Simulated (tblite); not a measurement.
Parent: `[O:1]=[C:2]=[C:3]([CH:4]=[O:5])[S:6][SiH3:7]` with C2–C3–C4–O5 180°, C2–C3–S6–Si7 180°, C3H4O2SSi.

Computed geometry: GFN2-xTB, gas phase. One conformer each, not checked by frequencies here.

```csv
coordinate of the parent,value
O1=C2,1.153 Å
C2=C3,1.314 Å
C3–C4,1.426 Å
C4=O5,1.217 Å
C3–S6,1.795 Å
S6–Si7,2.200 Å
O1–C2–C3,176.8°
C2–C3–C4,126.9°
C2–C3–S6,114.3°
C4–C3–S6,118.9°
C3–C4–O5,123.5°
C3–S6–Si7,101.3°
```

Task: How does the shared frame change in `[CH3:1][O:2][SiH2:3][S:4][C:5](=[C:6]=[O:7])[CH:8]=[O:9]` with C1–O2–Si3–S4 176°, O2–Si3–S4–C5 -45°, Si3–S4–C5–C6 145°, S4–C5–C8–O9 5°, C4H6O3SSi? Atoms pair as O1 = O7, C2 = C6, C3 = C5, C4 = C8, O5 = O9, S6 = S4, Si7 = Si3 (parent first).

Result: 
| parent | relative | value in the relative | change |
| --- | --- | --- | --- |
| O1=C2 | O7=C6 | 1.154 Å | +0.001 |
| C2=C3 | C6=C5 | 1.310 Å | -0.004 |
| C3–C4 | C5–C8 | 1.436 Å | +0.010 |
| C4=O5 | C8=O9 | 1.210 Å | -0.007 |
| C3–S6 | C5–S4 | 1.797 Å | +0.002 |
| S6–Si7 | S4–Si3 | 2.168 Å | -0.032 |
| O1–C2–C3 | O7–C6–C5 | 177.2° | +0.4 |
| C2–C3–C4 | C6–C5–C8 | 127.2° | +0.3 |
| C2–C3–S6 | C6–C5–S4 | 113.0° | -1.3 |
| C4–C3–S6 | C8–C5–S4 | 119.8° | +0.9 |
| C3–C4–O5 | C5–C8–O9 | 124.1° | +0.6 |
| C3–S6–Si7 | C5–S4–Si3 | 100.7° | -0.6 |

Of the parent's bonds, S6–Si7 changes most (-0.032 Å). Bonds of the relative outside the shared frame: C1–O2 1.396, O2–Si3 1.612 Å. Point group Cs → C1.

Task: How does the shared frame change in `[CH2:1]=[CH:2][SiH2:3][S:4][C:5](=[C:6]=[O:7])[CH:8]=[O:9]` with C1–C2–Si3–S4 150°, C2–Si3–S4–C5 -68°, Si3–S4–C5–C6 173°, S4–C5–C8–O9 2°, C5H6O2SSi? Atoms pair as O1 = O7, C2 = C6, C3 = C5, C4 = C8, O5 = O9, S6 = S4, Si7 = Si3 (parent first).

Result: 
| parent | relative | value in the relative | change |
| --- | --- | --- | --- |
| O1=C2 | O7=C6 | 1.153 Å | 0.000 |
| C2=C3 | C6=C5 | 1.313 Å | -0.001 |
| C3–C4 | C5–C8 | 1.429 Å | +0.003 |
| C4=O5 | C8=O9 | 1.215 Å | -0.002 |
| C3–S6 | C5–S4 | 1.794 Å | -0.001 |
| S6–Si7 | S4–Si3 | 2.207 Å | +0.007 |
| O1–C2–C3 | O7–C6–C5 | 177.3° | +0.5 |
| C2–C3–C4 | C6–C5–C8 | 126.3° | -0.6 |
| C2–C3–S6 | C6–C5–S4 | 114.6° | +0.3 |
| C4–C3–S6 | C8–C5–S4 | 119.1° | +0.2 |
| C3–C4–O5 | C5–C8–O9 | 123.7° | +0.2 |
| C3–S6–Si7 | C5–S4–Si3 | 102.4° | +1.1 |

Of the parent's bonds, S6–Si7 changes most (+0.007 Å). Bonds of the relative outside the shared frame: C1=C2 1.322, C2–Si3 1.880 Å. Point group Cs → C1.

Task: How does the shared frame change in `[CH3:1][SiH2:2][S:3][C:4](=[C:5]=[O:6])[CH:7]=[O:8]` with C1–Si2–S3–C4 -75°, Si2–S3–C4–C5 178°, S3–C4–C7–O8 2°, C4H6O2SSi? Atoms pair as O1 = O6, C2 = C5, C3 = C4, C4 = C7, O5 = O8, S6 = S3, Si7 = Si2 (parent first).

Result: 
```tsv
parent	relative	value in the relative	change
O1=C2	O6=C5	1.153 Å	0.000
C2=C3	C5=C4	1.313 Å	-0.001
C3–C4	C4–C7	1.428 Å	+0.002
C4=O5	C7=O8	1.215 Å	-0.002
C3–S6	C4–S3	1.794 Å	-0.001
S6–Si7	S3–Si2	2.207 Å	+0.007
O1–C2–C3	O6–C5–C4	177.0°	+0.2
C2–C3–C4	C5–C4–C7	126.7°	-0.2
C2–C3–S6	C5–C4–S3	114.2°	-0.1
C4–C3–S6	C7–C4–S3	119.2°	+0.3
C3–C4–O5	C4–C7–O8	123.7°	+0.2
C3–S6–Si7	C4–S3–Si2	102.9°	+1.6
```

Of the parent's bonds, S6–Si7 changes most (+0.007 Å). Bonds of the relative outside the shared frame: C1–Si2 1.895 Å. Point group Cs → C1.

Task: How does the shared frame change in `[CH3:1][S:2][SiH2:3][S:4][C:5](=[C:6]=[O:7])[CH:8]=[O:9]` with C1–S2–Si3–S4 -179°, S2–Si3–S4–C5 180°, Si3–S4–C5–C6 180°, S4–C5–C8–O9 0°, C4H6O2S2Si? Atoms pair as O1 = O7, C2 = C6, C3 = C5, C4 = C8, O5 = O9, S6 = S4, Si7 = Si3 (parent first).

Result: 
```json
{"parent": "O1=C2", "relative": "O7=C6", "value in the relative": "1.150 Å", "change": "-0.003"}
{"parent": "C2=C3", "relative": "C6=C5", "value in the relative": "1.316 Å", "change": "+0.002"}
{"parent": "C3–C4", "relative": "C5–C8", "value in the relative": "1.418 Å", "change": "-0.008"}
{"parent": "C4=O5", "relative": "C8=O9", "value in the relative": "1.223 Å", "change": "+0.006"}
{"parent": "C3–S6", "relative": "C5–S4", "value in the relative": "1.793 Å", "change": "-0.002"}
{"parent": "S6–Si7", "relative": "S4–Si3", "value in the relative": "2.179 Å", "change": "-0.021"}
{"parent": "O1–C2–C3", "relative": "O7–C6–C5", "value in the relative": "176.5°", "change": "-0.3"}
{"parent": "C2–C3–C4", "relative": "C6–C5–C8", "value in the relative": "127.6°", "change": "+0.7"}
{"parent": "C2–C3–S6", "relative": "C6–C5–S4", "value in the relative": "114.6°", "change": "+0.3"}
{"parent": "C4–C3–S6", "relative": "C8–C5–S4", "value in the relative": "117.8°", "change": "-1.1"}
{"parent": "C3–C4–O5", "relative": "C5–C8–O9", "value in the relative": "122.7°", "change": "-0.8"}
{"parent": "C3–S6–Si7", "relative": "C5–S4–Si3", "value in the relative": "98.4°", "change": "-2.9"}
```

Of the parent's bonds, S6–Si7 changes most (-0.021 Å). Bonds of the relative outside the shared frame: C1–S2 1.813, S2–Si3 2.176 Å.

Task: How does the shared frame change in `[CH3:1][C:2](=[O:3])[SiH2:4][S:5][C:6](=[C:7]=[O:8])[CH:9]=[O:10]` with C1–C2–Si4–S5 -27°, C2–Si4–S5–C6 169°, Si4–S5–C6–C7 99°, S5–C6–C9–O10 178°, C5H6O3SSi? Atoms pair as O1 = O8, C2 = C7, C3 = C6, C4 = C9, O5 = O10, S6 = S5, Si7 = Si4 (parent first).

Result: 
| parent | relative | value in the relative | change |
| --- | --- | --- | --- |
| O1=C2 | O8=C7 | 1.152 Å | -0.001 |
| C2=C3 | C7=C6 | 1.310 Å | -0.004 |
| C3–C4 | C6–C9 | 1.450 Å | +0.024 |
| C4=O5 | C9=O10 | 1.202 Å | -0.015 |
| C3–S6 | C6–S5 | 1.793 Å | -0.002 |
| S6–Si7 | S5–Si4 | 2.168 Å | -0.032 |
| O1–C2–C3 | O8–C7–C6 | 176.7° | -0.1 |
| C2–C3–C4 | C7–C6–C9 | 128.3° | +1.4 |
| C2–C3–S6 | C7–C6–S5 | 112.2° | -2.1 |
| C4–C3–S6 | C9–C6–S5 | 119.5° | +0.6 |
| C3–C4–O5 | C6–C9–O10 | 126.0° | +2.5 |
| C3–S6–Si7 | C6–S5–Si4 | 99.2° | -2.1 |

Of the parent's bonds, S6–Si7 changes most (-0.032 Å). Bonds of the relative outside the shared frame: C1–C2 1.499, C2=O3 1.207, C2–Si4 1.928 Å. Point group Cs → C1.

Time and hardware: 6 timed runs behind this (GFN2-xTB geometry optimisation; inputs of 11 to 16 atoms) took 0.56 to 2.1 s of wall time each (median 1 s), on one thread of Arm Neoverse V1. The hosts were shared with other jobs, which can slow a run.
